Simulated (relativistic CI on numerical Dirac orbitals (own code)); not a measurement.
# Ds¹⁰¹⁺: sensitivity of the levels to the model

Base calculation: Dirac-Coulomb-Breit CI, separate exchange-only KLI orbitals for each configuration, model QED (radiative potential, 1s self-energy scaled to tabulated hydrogen-like ionisation energies), unscaled Slater integrals.

Configurations in the expansion (outside the closed core 1s2): 2s²2p⁵, 2s2p⁶, 2s²2p⁴3s, 2s²2p⁴3p, 2s²2p⁴3d, 2p⁶3s, 2s2p⁵3s, 2p⁶3p, 2p⁶3d, 2s²2p⁴4s, 2s2p⁵3p, 2s²2p⁴4p, 2s²2p³3s², 2s²2p⁴4d, 2s²2p⁴4f, 2s2p⁵3d. Levels of other configurations are missing.

Variants: (1) configuration mixing switched off. Shifts of the energy above 2s²2p⁵ ²P°3/2, in eV, for the lowest level and the first level of each name with at least 55 % of one term (blank where a level changes its place among those of its configuration and J or its character, or is not in the variant):

| Level | Base | Δ(1) |
| --- | --- | --- |
| 2s²2p⁵ ²P°3/2 | 0.0 | 0.0 |
| 2s²2p⁵ ²P°1/2 | 9964.0 | -2.5 |
| 2s2p⁶ ²S1/2 | 10851.3 | -0.4 |
| 2s²2p⁴3s ⁴P5/2 | 17938.9 | -3.2 |
| 2s²2p⁴3s ²P3/2 | 17959.7 | -3.1 |
| 2s²2p⁴3s ²S1/2 | 18062.5 | -1.9 |
| 2s²2p⁴3p ²P°1/2 | 18309.1 | -1.7 |
| 2s²2p⁴3p ⁴D°7/2 | 21052.5 | -3.6 |
| 2s²2p⁴3d ²D3/2 | 21412.4 | -2.3 |
| 2s²2p⁴3d ⁴F9/2 | 21833.9 | -3.7 |
| 2s²2p⁴3d ²P1/2 | 21860.5 | -4.0 |
| 2s²2p⁴4s ⁴P5/2 | 27248.0 | -3.8 |
| 2s²2p⁴4s ²P3/2 | 27254.8 | -3.8 |
| 2s²2p⁴4s ²S1/2 | 27367.4 | -3.8 |
| 2s²2p⁴4p ²P°1/2 | 27466.4 | -4.0 |
| 2s²2p⁴3s ⁴P3/2 | 27953.8 | -2.4 |
| 2s²2p⁴3s ²D5/2 | 27964.4 | -2.9 |
| 2s²2p⁴3s ²P1/2 | 27970.7 | -2.8 |
| 2s²2p⁴3s ²D3/2 | 27980.1 | -2.5 |
| 2s²2p⁴4p ⁴D°7/2 | 28518.8 | -3.7 |
| 2s2p⁵3s ⁴P°5/2 | 28708.6 | -5.2 |
| 2s²2p⁴4d ²D3/2 | 28726.7 | -3.7 |

At this charge energies of transitions that change n are usually good to better than 1 %, and those within a shell (Δn = 0) to a few per cent.

Ionisation energy from the two ground configurations alone: base 37920.6 eV. The NIST ASD value (theoretical) is 37900 eV.

LS names give the leading component of a level, which can be under half, so a name can repeat, a term be missing and a line seem to break the LS rules.

Cost: two timed runs behind this needed 0.61 s of wall time each, on one thread (processor not recorded).
